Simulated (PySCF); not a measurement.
Isomers of C6H6N2S, one GFN2-xTB conformer each. Single-point energies are computed at PBE0/pcSseg-1 (PySCF, gas phase, no added dispersion term), electronic only.

Question: Rank them by PBE0/pcSseg-1 energy, lowest first (kcal/mol).
A. `[CH:1]#[C:2][CH2:3][NH:4][c:5]1[cH:6][cH:7][n:8][s:9]1` with C2–C3–N4–C5 -73°, C3–N4–C5–C6 165°
B. `[NH2:1][C:2](=[S:3])[c:4]1[cH:5][cH:6][cH:7][n:8][cH:9]1` with H–N1–C2–S3 175° and 1°, N1–C2–C4–C5 155°
C. `[NH2:1][C:2](=[S:3])[c:4]1[cH:5][cH:6][n:7][cH:8][cH:9]1` with H–N1–C2–S3 -3° and -172°, N1–C2–C4–C5 -154°
D. `Nc1csc2cc[nH]c12`
E. `[CH2:1]=[CH:2]/[CH:3]=[CH:4]\[c:5]1[cH:6][n:7][s:8][n:9]1` with C1–C2–C3–C4 180°, C3–C4–C5–C6 180°
F. `[CH2:1]=[CH:2][c:3]1[n:4][n:5][s:6][c:7]1[CH:8]=[CH2:9]` with C1–C2–C3–N4 0°, S6–C7–C8–C9 0°
G. `C(C)#Cc1nc(C)sn1`

Answer: B (0.0), C (0.9), D (10.3), E (39.2), G (43.6), F (55.6), A (65.8).

As drawn, the lowest has a C=S bond, which the highest lacks; the highest has a C≡C bond, which the lowest lacks. Neighbours under 2.5 kcal/mol apart (NC(=S)c1cccnc1 and NC(=S)c1ccncc1) can change places with a better method, another conformer or zero-point energy. GFN2-xTB itself gives, in the same order: 4.4, 5.2, 0.0, 27.7, 22.3, 42.1, 44.1. GFN2-xTB puts Nc1csc2cc[nH]c12 lowest instead; measured from each level's own lowest isomer, the values differ by up to 21.7 kcal/mol (C#CCNc1ccns1: 44.1 against 65.8).

Which frontier levels, dipoles and rotational constants go with these structures?

```csv
SMILES,"HOMO (eV, PBE0/pcSseg-1)",LUMO (eV),dipole (D),"A, B, C (MHz)"
NC(=S)c1cccnc1,-6.32,-2.03,2.52,"3189, 961.9, 759.2"
NC(=S)c1ccncc1,-6.42,-2.21,3.90,"3209, 950.7, 755.2"
Nc1csc2cc[nH]c12,-5.37,0.19,3.61,"2110, 1628, 919.9"
C=C/C=C\c1cnsn1,-6.64,-2.12,1.69,"3711, 806.9, 662.8"
CC#Cc1nsc(C)n1,-6.96,-1.38,1.44,"4005, 701.0, 601.0"
C=Cc1nnsc1C=C,-6.87,-2.25,3.68,"2176, 1272, 802.7"
C#CCNc1ccns1,-6.31,-0.29,3.97,"2969, 954.7, 874.3"
```

As an exercise, what shares would exp(−E/RT) give at 2000 K from these electronic energies alone (no entropy, no degeneracies)?

RT = 3.974 kcal/mol: NC(=S)c1cccnc1 53.4 %, NC(=S)c1ccncc1 42.6 %, Nc1csc2cc[nH]c12 4.0 %, C=C/C=C\c1cnsn1 under 0.1 %, CC#Cc1nsc(C)n1 under 0.1 %, C=Cc1nnsc1C=C under 0.1 %, C#CCNc1ccns1 under 0.1 %.

Run times: 7 timed runs behind this (PBE0/pcSseg-1 NMR shielding; inputs of 15 atoms) took 26 s to 2 min of wall time each (median 56 s), on one thread of various AMD EPYC, Arm Neoverse and Intel Xeon processors (where recorded). Some hosts were shared with other jobs.
